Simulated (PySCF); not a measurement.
Ga(H)2(OH)(NH3) (GaH6NO), SMILES N.[OH][GaH2] (of its parts, which are bonded in the computed structure), neutral, multiplicity 1.

The structure is a stationary point at ωB97X-D3(BJ)/def2-SVP.

All values below come from PySCF with ωB97X-D3(BJ)/def2-SVP.

Frequencies are harmonic and unscaled.

```json
[
 {"mode": "1", "ν (cm⁻¹)": "48", "IR (km/mol)": "126.5", "moving atoms (share of kinetic energy)": "H 91 %, O 9 %"},
 {"mode": "2", "ν (cm⁻¹)": "158", "IR (km/mol)": "0.6", "moving atoms (share of kinetic energy)": "H 97 %"},
 {"mode": "3", "ν (cm⁻¹)": "181", "IR (km/mol)": "21.4", "moving atoms (share of kinetic energy)": "O 40 %, H 27 %, N 21 %, Ga 12 %"},
 {"mode": "4", "ν (cm⁻¹)": "371", "IR (km/mol)": "19.8", "moving atoms (share of kinetic energy)": "N 63 %, Ga 20 %, H 16 %"},
 {"mode": "5", "ν (cm⁻¹)": "379", "IR (km/mol)": "1.6", "moving atoms (share of kinetic energy)": "H 99 %"},
 {"mode": "6", "ν (cm⁻¹)": "548", "IR (km/mol)": "66.5", "moving atoms (share of kinetic energy)": "H 89 %"},
 {"mode": "7", "ν (cm⁻¹)": "617", "IR (km/mol)": "24.9", "moving atoms (share of kinetic energy)": "H 65 %, O 20 %, N 12 %"},
 {"mode": "8", "ν (cm⁻¹)": "649", "IR (km/mol)": "86.0", "moving atoms (share of kinetic energy)": "O 59 %, H 22 %, Ga 17 %"},
 {"mode": "9", "ν (cm⁻¹)": "676", "IR (km/mol)": "75.4", "moving atoms (share of kinetic energy)": "H 84 %, N 13 %"},
 {"mode": "10", "ν (cm⁻¹)": "701", "IR (km/mol)": "205.8", "moving atoms (share of kinetic energy)": "H 93 %"},
 {"mode": "11", "ν (cm⁻¹)": "785", "IR (km/mol)": "134.9", "moving atoms (share of kinetic energy)": "H 89 %, O 8 %"},
 {"mode": "12", "ν (cm⁻¹)": "792", "IR (km/mol)": "175.3", "moving atoms (share of kinetic energy)": "H 96 %"},
 {"mode": "13", "ν (cm⁻¹)": "1176", "IR (km/mol)": "217.0", "moving atoms (share of kinetic energy)": "H 83 %, N 17 %"},
 {"mode": "14", "ν (cm⁻¹)": "1613", "IR (km/mol)": "23.0", "moving atoms (share of kinetic energy)": "H 95 %"},
 {"mode": "15", "ν (cm⁻¹)": "1638", "IR (km/mol)": "19.6", "moving atoms (share of kinetic energy)": "H 95 %"},
 {"mode": "16", "ν (cm⁻¹)": "1939", "IR (km/mol)": "386.3", "moving atoms (share of kinetic energy)": "H 98 %"},
 {"mode": "17", "ν (cm⁻¹)": "1966", "IR (km/mol)": "119.1", "moving atoms (share of kinetic energy)": "H 100 %"},
 {"mode": "18", "ν (cm⁻¹)": "3483", "IR (km/mol)": "28.5", "moving atoms (share of kinetic energy)": "H 97 %"},
 {"mode": "19", "ν (cm⁻¹)": "3616", "IR (km/mol)": "71.1", "moving atoms (share of kinetic energy)": "H 92 %"},
 {"mode": "20", "ν (cm⁻¹)": "3656", "IR (km/mol)": "47.1", "moving atoms (share of kinetic energy)": "H 92 %, N 8 %"},
 {"mode": "21", "ν (cm⁻¹)": "3948", "IR (km/mol)": "41.2", "moving atoms (share of kinetic energy)": "H 94 %"}
]
```
